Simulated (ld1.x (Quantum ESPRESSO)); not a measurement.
# copper: excitation energies, all-electron against ultrasoft

- Element: copper
- Generator: ld1.x (Quantum ESPRESSO) 7.5
- Type: ultrasoft
- Functional: LDA (PZ)
- Relativity: fully relativistic
- Frozen core: [Ar]
- Valence charge: 11
- Reference configuration: 3d10 4s0 4p0 (charge +1)
- Partial waves: 4s (bound, empty): rcut 1.85, rcutus 2.40 bohr; 4s channel at 0.1 Ry: rcut 1.85, rcutus 2.40 bohr; 4p (bound, empty): rcut 2.35, rcutus 2.90 bohr; 4p channel at 1.4 Ry: rcut 2.35, rcutus 2.90 bohr; 3d (bound): rcut 1.40, rcutus 1.55 bohr; 3d channel at 1.05 Ry: rcut 1.40, rcutus 1.55 bohr; 4f channel at 0.2 Ry: rcut 2.00, rcutus 2.80 bohr; 4f channel at 0.7 Ry: rcut 2.00, rcutus 2.80 bohr
- Local potential: all-electron potential smoothed inside 1.55 bohr (lloc = -1)
- Core correction: Bessel-smoothed model core inside 1.50 bohr
- Augmentation charge: built from norm-conserving waves at rcut, not smoothed further

Open shells are filled in proportion to 2j + 1 (rel_dist='average').

Energies are relative to the spin-unpolarised reference configuration 3d10 4s0 4p0; without spin polarisation the order of configurations can differ from experiment. Not all tests gave a result: test run stopped at test 4 of 7 (negative rho).

Its overlap operator is not positive definite in a basis up to 400 Ry (lowest eigenvalue f5/2 -64.43, f7/2 -67.01), so the file is unfit for use: the generalised eigenproblem breaks down once the basis is large enough, and its test numbers describe a broken file.

```csv
valence configuration,charge,ΔE all-electron (eV),error AE − PS (meV)
3d10 4s1 4p0,0,-8.435,-15
3d9 4s0 4p0,+2,21.688,-466
3d8 4s0 4p0,+3,61.051,-2288
```

A Bessel basis up to 400 Ry misses an occupied level by 0.48 Ry, so cutoffs and ghosts were not judged.

Run time: the run behind this needed 1.9 s of wall time on one thread (processor not recorded).
